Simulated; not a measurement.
Polarisabilities and homonuclear dispersion coefficients (atomic units). Calculated with a radial shooting solver on a logarithmic mesh with Libxc functionals: scalar-relativistic Kohn-Sham, PBE, spin-polarised, spherical densities, finite nucleus; open shells are filled with parallel spins first (spin-orbit coupling, left out, can overturn this in heavy ions); Fermi nuclear charge, rms radius of each element as measured or else 0.836 A^(1/3) + 0.57 fm. Response by self-consistent Sternheimer equations with the Hartree and adiabatic LDA kernel, the relativistic mass of each level held fixed and spin-orbit coupling left out. For heavy and open-shell atoms this level of theory can miss by tens of per cent. "Uncoupled" leaves out the induced potential. Quadrupole and octupole values are given only where no p, d or f shell is open.

species      configuration  alpha1 (bohr^3)  alpha1, uncoupled     C6  recommended alpha1
Xe+      [Kr] 4d10 5s2 5p5            18.31              30.46  159.4                   -
Ni            [Ar] 3d8 4s2            45.95              82.45  365.0            49 +/- 3
Tc2+              [Kr] 4d5            9.262              13.16  49.77                   -
Tb2+              [Xe] 4f9            10.20              26.35  49.08                   -
Lu       [Xe] 4f14 5d1 6s2            149.9              320.7   1679           137 +/- 7

Recommended values: Schwerdtfeger and Nagle, table of static dipole polarisabilities (2023 update), measured or computed.

Timing: 5 timed runs behind this took 0.92 to 2.1 s of wall time each (median 1.5 s), on one thread (processor not recorded).
